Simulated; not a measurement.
Reactions of `C[SiH2][NH][AlH2]`.

Program: an electronic-structure code. Geometries: PBE0-D4/def2-TZVP. ΔE: electronic, gas phase. CCSD(T)/CBS is the MP2 limit (def2-TZVPP, def2-QZVPP) plus CCSD(T) − MP2 in def2-TZVPP, frozen cores. This one scheme is used for every species. Functionals use def2-TZVPP. For Br, Ge outer-core shells are correlated without core-valence functions, which leaves a few kJ/mol of doubt a bond. Scalar relativity is left out up to krypton. One conformer a species, not always the lowest. Close contacts that the SMILES don't draw, and that count in the energies: H···Al 2.01 Å in `[AlH2][S][AlH][SiH3]`.

| reaction | PBE0-D4 (kcal/mol) | r2SCAN-D4 (kcal/mol) | ωB97M-V (kcal/mol) | CCSD(T)/CBS(def2) (kcal/mol) |
| --- | --- | --- | --- | --- |
| `C[SiH2][NH][AlH2]` + `C=C(F)[SiH](O)O` → `C[SiH2][SiH](O)O` + `C=C(F)[NH][AlH2]` | 17.7 | 20.1 | 23.3 | 24.0 |
| `C[SiH2][NH][AlH2]` + `[CH3][AlH][O][SiH3]` → `C[SiH2]O[SiH3]` + `[CH3][AlH][NH][AlH2]` | 2.9 | 2.7 | 2.7 | 2.7 |
| `C[SiH2][NH][AlH2]` + `O[SiH2][SiH2]Cl` → `[AlH2][NH][SiH3]` + `CO[SiH2][SiH2]Cl` | 24.2 | 24.7 | 24.1 | 24.3 |
| `C[SiH2][NH][AlH2]` + `[SiH3][AlH][SH]` → `[AlH2][S][AlH][SiH3]` + `C[SiH2]N` | -7.4 | -6.1 | -5.0 | -4.7 |
| `C[SiH2][NH][AlH2]` + `CC(C)C(C)O` → `[CH3][AlH][NH][SiH2]C` + `CCC(C)O` | -10.5 | -11.2 | -10.1 | -9.7 |
| `C[SiH2][NH][AlH2]` + `CCCS` → `CCC[S][AlH2]` + `C[SiH2]N` | -2.8 | -2.0 | -1.2 | -1.5 |
| `C[SiH2][NH][AlH2]` + `N=C(N)O` → `N/C(O)=[N]\[AlH2]` + `C[SiH2]N` | -0.9 | -1.1 | -0.5 | 0.3 |
| `C[SiH2][NH][AlH2]` + `N[SiH2]F` → `C[SiH2]N[SiH2]F` + `[NH2][AlH2]` | -0.3 | -0.3 | -0.4 | -0.4 |
| `C[SiH2][NH][AlH2]` + `CCS` → `CCS[SiH2]C` + `[NH2][AlH2]` | -2.1 | -1.5 | -0.5 | -0.6 |
| `C[SiH2][NH][AlH2]` + `C[CH]([GeH3])Br` → `[AlH2][NH][SiH2][GeH3]` + `CC(C)Br` | -1.9 | -1.0 | 0.6 | 0.5 |

Largest T1 diagnostic: 0.014, for `N/C(O)=[N]\[AlH2]`.

Wall-clock times of runs on species here (6 to 18 atoms): PBE0-D4/def2-TZVPP single point (28 runs), 1.5 to 8.5 s each on 2 to 4 threads, plus one NVIDIA H100 GPU for 3 of the runs; PBE0-D4/def2-TZVP vibrational analysis (18 runs), 43 s to 6.1 min each on 2 to 4 threads. They ran on various AMD EPYC, Arm Neoverse and Intel Xeon processors (where recorded). Some hosts and some GPUs were shared with other jobs. The program was a development build.
